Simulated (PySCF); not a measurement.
Isomers of C5H12O2Si, mass 132.061 u with the commonest isotopes. Theory: PBE0/pcSseg-1 in PySCF (dipole) on a GFN2-xTB geometry, gas phase. One conformer each, none proved a minimum here; rigid rotors.

Question: Order these by dipole moment, largest first.
A. `[CH3:1][CH2:2][SiH:3]1[O:4][CH2:5][CH2:6][CH2:7][O:8]1` with C1–C2–Si3–O4 59°, C2–Si3–O4–C5 -146°, Si3–O4–C5–C6 46°, O4–C5–C6–C7 -61°, C5–C6–C7–O8 61°
B. `[CH3:1][O:2][SiH2:3][O:4][CH2:5][CH:6]1[CH2:7][CH2:8]1` with C1–O2–Si3–O4 -178°, O2–Si3–O4–C5 -179°, Si3–O4–C5–C6 86°, O4–C5–C6–C7 87°
C. `[CH3:1][O:2][SiH:3]([O:4][CH3:5])[CH:6]1[CH2:7][CH2:8]1` with C1–O2–Si3–O4 -52°, O2–Si3–O4–C5 -175°, O2–Si3–C6–C7 -59°
D. `[CH3:1][O:2][C@@H:3]1[C@H:4]([SiH3:5])[C@@H:6]1[O:7][CH3:8]` with C1–O2–C3–C4 141°, C4–C6–O7–C8 82°
E. `[CH3:1][CH2:2][CH2:3][O:4][C@H:5]1[CH2:6][O:7][SiH2:8]1` with C1–C2–C3–O4 65°, C2–C3–O4–C5 74°, C3–O4–C5–C6 168°

Answer: E (2.42 D), D (2.05 D), A (1.61 D), B (1.39 D), C (1.11 D).

Question: Order these by out-of-plane moment Σ m c² = (Ia + Ib − Ic)/2, largest first.
A. `[CH3:1][CH2:2][CH2:3][O:4][C@H:5]1[CH2:6][O:7][SiH2:8]1` with C1–C2–C3–O4 65°, C2–C3–O4–C5 74°, C3–O4–C5–C6 168°
B. `[CH3:1][O:2][C@@H:3]1[C@H:4]([SiH3:5])[C@@H:6]1[O:7][CH3:8]` with C1–O2–C3–C4 141°, C4–C6–O7–C8 82°
C. `[CH3:1][CH2:2][C:3]1([SiH:4]([OH:5])[OH:6])[CH2:7][CH2:8]1` with C1–C2–C3–Si4 68°, C2–C3–Si4–O5 -64°, C3–Si4–O5–H -142°, C3–Si4–O6–H -54°
D. `[CH3:1][O:2][SiH2:3][O:4][CH2:5][CH:6]1[CH2:7][CH2:8]1` with C1–O2–Si3–O4 -178°, O2–Si3–O4–C5 -179°, Si3–O4–C5–C6 86°, O4–C5–C6–C7 87°
E. `[CH3:1][O:2][SiH:3]([O:4][CH3:5])[CH:6]1[CH2:7][CH2:8]1` with C1–O2–Si3–O4 -52°, O2–Si3–O4–C5 -175°, O2–Si3–C6–C7 -59°
F. `[CH3:1][CH2:2][SiH:3]1[O:4][CH2:5][CH2:6][CH2:7][O:8]1` with C1–C2–Si3–O4 59°, C2–Si3–O4–C5 -146°, Si3–O4–C5–C6 46°, O4–C5–C6–C7 -61°, C5–C6–C7–O8 61°

Answer: F (72.80 u·Å²), B (72.15 u·Å²), C (43.60 u·Å²), A (36.98 u·Å²), E (35.13 u·Å²), D (30.50 u·Å²).

Question: Order these by rotational constant B, smallest first.
A. `[CH3:1][CH2:2][C:3]1([SiH:4]([OH:5])[OH:6])[CH2:7][CH2:8]1` with C1–C2–C3–Si4 68°, C2–C3–Si4–O5 -64°, C3–Si4–O5–H -142°, C3–Si4–O6–H -54°
B. `[CH3:1][O:2][C@@H:3]1[C@H:4]([SiH3:5])[C@@H:6]1[O:7][CH3:8]` with C1–O2–C3–C4 141°, C4–C6–O7–C8 82°
C. `[CH3:1][O:2][SiH2:3][O:4][CH2:5][CH:6]1[CH2:7][CH2:8]1` with C1–O2–Si3–O4 -178°, O2–Si3–O4–C5 -179°, Si3–O4–C5–C6 86°, O4–C5–C6–C7 87°
D. `[CH3:1][CH2:2][CH2:3][O:4][C@H:5]1[CH2:6][O:7][SiH2:8]1` with C1–C2–C3–O4 65°, C2–C3–O4–C5 74°, C3–O4–C5–C6 168°
E. `[CH3:1][O:2][SiH:3]([O:4][CH3:5])[CH:6]1[CH2:7][CH2:8]1` with C1–O2–Si3–O4 -52°, O2–Si3–O4–C5 -175°, O2–Si3–C6–C7 -59°
F. `[CH3:1][CH2:2][SiH:3]1[O:4][CH2:5][CH2:6][CH2:7][O:8]1` with C1–C2–Si3–O4 59°, C2–Si3–O4–C5 -146°, Si3–O4–C5–C6 46°, O4–C5–C6–C7 -61°, C5–C6–C7–O8 61°

Answer: C (652.7 MHz), D (1059 MHz), F (1298 MHz), E (1365 MHz), A (1515 MHz), B (1605 MHz).

```csv
SMILES,point group,Ia (u·Å²),Ib (u·Å²),Ic (u·Å²),κ,μa (D),μb (D),μc (D)
CO[SiH](OC)C1CC1,C1,255.67,370.19,555.60,-0.15,0.70,0.83,0.23
CO[SiH2]OCC1CC1,C1,87.14,774.27,800.40,-0.99,0.02,0.71,1.20
CCC1([SiH](O)O)CC1,C1,234.42,333.61,480.83,-0.16,0.39,1.38,0.20
CC[SiH]1OCCCO1,Cs,182.23,389.27,425.91,-0.86,1.47,0.00,0.66
CO[C@@H]1[C@H]([SiH3])[C@@H]1OC,C1,269.94,314.95,440.61,0.26,0.66,1.62,1.07
CCCO[C@H]1CO[SiH2]1,C1,163.16,477.33,566.52,-0.85,1.81,0.08,1.60
```

Cost: 6 timed runs behind this (PBE0/pcSseg-1 NMR shielding; inputs of 20 atoms) took 33 to 68 s of wall time each (median 56 s), on one thread of various Arm Neoverse and Intel Xeon processors. The hosts were shared with other jobs.
